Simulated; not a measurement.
Consider the β-hydride elimination: `C[O][GaH][SeH]` → `[GaH2][SeH]` + `C=O`.

Program: an electronic-structure code. Geometries: PBE0-D4/def2-TZVP. ΔE: electronic, gas phase. CBS: MP2 limit from def2 TZ/QZ plus the TZ coupled-cluster correction, frozen cores. This one scheme is used for every species. DFT in def2-TZVPP. B3LYP here is the variant with VWN-RPA as its local correlation; programs differ in this. For Ga, Se outer-core shells are correlated without core-valence functions, which leaves a few kJ/mol of doubt a bond. Scalar relativity is left out up to krypton. Each species was taken in one conformer, which may not be the lowest.

```json
{"level": "LDA (SPW92)", "ΔE (kJ/mol)": "197.7", "difference from CCSD(T)/CBS": "31.9"}
{"level": "revPBE-D4", "ΔE (kJ/mol)": "151.4", "difference from CCSD(T)/CBS": "-14.4"}
{"level": "r2SCAN-D4", "ΔE (kJ/mol)": "169.5", "difference from CCSD(T)/CBS": "3.7"}
{"level": "B97M-V", "ΔE (kJ/mol)": "155.4", "difference from CCSD(T)/CBS": "-10.4"}
{"level": "B3LYP-D4", "ΔE (kJ/mol)": "156.2", "difference from CCSD(T)/CBS": "-9.6"}
{"level": "PBE-QIDH", "ΔE (kJ/mol)": "174.6", "difference from CCSD(T)/CBS": "8.8"}
{"level": "PBE0", "ΔE (kJ/mol)": "163.0", "difference from CCSD(T)/CBS": "-2.8"}
{"level": "B3LYP", "ΔE (kJ/mol)": "144.8", "difference from CCSD(T)/CBS": "-21.0"}
{"level": "r2SCANh", "ΔE (kJ/mol)": "169.7", "difference from CCSD(T)/CBS": "3.9"}
{"level": "r2SCAN0", "ΔE (kJ/mol)": "173.1", "difference from CCSD(T)/CBS": "7.3"}
{"level": "MP2/def2-SVP", "ΔE (kJ/mol)": "159.2", "difference from CCSD(T)/CBS": "-6.6"}
{"level": "CCSD/def2-SVP", "ΔE (kJ/mol)": "149.4", "difference from CCSD(T)/CBS": "-16.4"}
{"level": "CCSD(T)/def2-SVP", "ΔE (kJ/mol)": "148.2", "difference from CCSD(T)/CBS": "-17.6"}
{"level": "HF/def2-TZVPP", "ΔE (kJ/mol)": "136.2", "difference from CCSD(T)/CBS": "-29.6"}
{"level": "CCSD/def2-TZVPP", "ΔE (kJ/mol)": "159.9", "difference from CCSD(T)/CBS": "-5.9"}
{"level": "CCSD/CBS(def2)", "ΔE (kJ/mol)": "164.6", "difference from CCSD(T)/CBS": "-1.2"}
{"level": "CCSD(T)/CBS", "ΔE (kJ/mol)": "165.8", "difference from CCSD(T)/CBS": "0"}
```

Largest T1 diagnostic among the species: 0.015.

From r2SCAN to r2SCAN0 (25 % exact exchange), in def2-TZVPP and without D4, ΔE moves by +5.5 kJ/mol. The D4 term adds +11.3 kJ/mol with B3LYP and +6.2 kJ/mol with PBE0; it sums over pairs of atoms, weighted by their polarisabilities, and B3LYP, whose exchange is more repulsive, gets the larger term. Leaving LDA and LC-ωPBE aside and taking each functional with its dispersion term where it has one, the values, not all of them listed here, spread over 29.6 kJ/mol, from BLYP-D4 to r2SCAN0-D4. LDA lies +44.7 kJ/mol from PBE without D4.

CCSD(T)/CBS has its own doubt, a few kJ/mol and more with outer-core shells, so smaller differences from it don't rank the levels.

Wall times of runs on species here (4 to 9 atoms): BLYP-D4/def2-TZVPP single point (3 runs), 0.35 to 2.9 s each; PBE-D4/def2-TZVPP single point (3 runs), 0.4 to 3.5 s each; B3LYP-D4/def2-TZVPP single point (3 runs), 0.5 to 8 s each; r2SCAN0-D4/def2-TZVPP single point (3 runs), 0.7 to 11 s each; PBE0-D4/def2-TZVP relaxation (3 runs), 4.1 to 66 s each; PBE0-D4/def2-TZVP vibrational analysis (3 runs), 4 s to 2.5 min each. They ran on 2 to 4 threads of Arm Neoverse V1 (where recorded). Some hosts were shared, and the program was a development build.
